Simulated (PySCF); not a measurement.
Molecule: `Brc1ccccc1`, C$_{6}$H$_{5}$Br.

Cartesian coordinates in Å; atom numbers follow the order of the lines, from 1:
```xyz
12

Br    2.401   -0.819    0.061
C     0.564   -0.383    0.054
C     0.179    0.957    0.049
C    -1.178    1.273    0.043
C    -2.139    0.262    0.042
C    -1.738   -1.073    0.047
C    -0.384   -1.405    0.053
H     0.936    1.743    0.049
H    -1.484    2.322    0.039
H    -3.201    0.516    0.038
H    -2.484   -1.871    0.047
H    -0.064   -2.448    0.057
```

Geometry PBE0-D3(BJ)/def2-SVP throughout; GIAO in PySCF 2.14.0 with density-fitted response routines, gas phase, one conformer, non-relativistic; equivalent atoms averaged; functional PBE0.

Task: How do the absolute shieldings σ depend on the basis set? (ppm; last column core-seconds on shared hosts with different chips, so compare them loosely)

Result: 
```
  basis set  functions     Br1     C2  C3/C7  C4/C6     C5  H9/H11  H8/H12    H10  core-s
     STO-3G         53  2592.6  113.6  123.0  123.4  125.3   25.56   25.61  25.66     4.5
   pcSseg-0         89  2064.9   46.9   51.6   53.9   56.6   25.61   25.65  25.68     8.9
      6-31G         91  2212.5   65.7   70.8   74.1   76.4   25.28   25.29  25.38     8.7
     6-31G*        126  2169.7   62.5   67.5   70.8   73.4   24.76   24.68  24.84      13
    cc-pVDZ        136  2138.7   56.8   65.2   67.5   70.8   24.08   23.98  24.14      17
   def2-SVP        141  2104.7   56.7   63.8   66.2   69.3   24.19   24.06  24.28      14
   pcSseg-1        168  2018.0   41.3   46.2   49.3   52.4   23.88   23.70  23.94      32
aug-cc-pVDZ        219  2168.2   55.5   64.2   66.5   70.0   23.91   23.71  23.93      34
  def2-TZVP        264  2086.0   41.4   48.9   52.0   55.3   23.99   23.83  24.06      45
    cc-pVTZ        293  2103.9   44.1   50.3   53.3   56.6   23.85   23.68  23.90      54
```

Task: Which nucleus moves most, in ppm?

Result: Br1 (bromine bonded to C): from 2018.0 ppm with pcSseg-1 to 2592.6 ppm with STO-3G. The smallest spread is 1.77 ppm, at H9/H11. Proton shifts span only some 12 ppm, so a few tenths of a ppm matter as much there as several ppm in carbon.

Task: Taking the largest basis, cc-pVTZ (293 functions), as the yardstick, rank the others by their worst heavy-atom deviation.

Result: def2-SVP 13.5 ppm (141 functions), def2-TZVP 17.9 ppm (264 functions), cc-pVDZ 34.8 ppm (136 functions), pcSseg-0 39.0 ppm (89 functions), aug-cc-pVDZ 64.3 ppm (219 functions), 6-31G* 65.8 ppm (126 functions), pcSseg-1 85.9 ppm (168 functions), 6-31G 108.6 ppm (91 functions), STO-3G 488.7 ppm (53 functions).

Relativistic effects, spin–orbit coupling among them, are left out; they matter for Br and for the light atoms bonded to it.

A small basis that lands close on one nucleus may do so by chance; judge by the trend and by all nuclei.
